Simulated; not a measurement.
Calculated with an electronic-structure code (gas phase, PBE0-D4/def2-TZVP geometries, no zero-point term in ΔE). CCSD(T)/CBS adds triple-zeta CCSD(T) − MP2 to the extrapolated MP2 energy (def2 sets, frozen cores). This one scheme is used for every species. DFT in def2-TZVPP. B3LYP here is the variant with VWN-RPA as its local correlation; programs differ in this. One conformer a species, not always the lowest.

Consider the ligand exchange at the Si–C bond: `C[SiH2]CB(F)F` + `BN` → `BN[SiH2]C` + `CB(F)F`.

```tsv
level	ΔE (kJ/mol)	difference from CCSD(T)/CBS
PBE0-D4	-29.3	7.0
ωB97X-V	-34.0	2.3
r2SCAN	-32.6	3.7
B3LYP	-38.0	-1.7
SCS-MP2/def2-TZVPP	-39.0	-2.7
CCSD/def2-TZVPP	-37.3	-1.0
HF/def2-QZVPP	-49.0	-12.7
MP2/def2-QZVPP	-36.9	-0.6
SCS-MP2/def2-QZVPP	-39.7	-3.4
CCSD/CBS(def2)	-37.9	-1.6
CCSD(T)/CBS	-36.3	0
```

Largest T1 diagnostic among the species: 0.012.

In def2-TZVPP, CCSD(T) changes the Hartree–Fock value by +12.5 kJ/mol (the triples alone add +1.6 kJ/mol) and MP2 changes it by +11.9 kJ/mol.

CCSD(T)/CBS has its own doubt, a few kJ/mol and more with outer-core shells, so smaller differences from it don't rank the levels.

Wall times of runs on species here: PBE0-D4/def2-TZVP vibrational analysis (3 runs), 9 s to 3.8 min each. They ran on 2 to 4 threads of Arm Neoverse V1 (where recorded). Some shared hosts; development build.
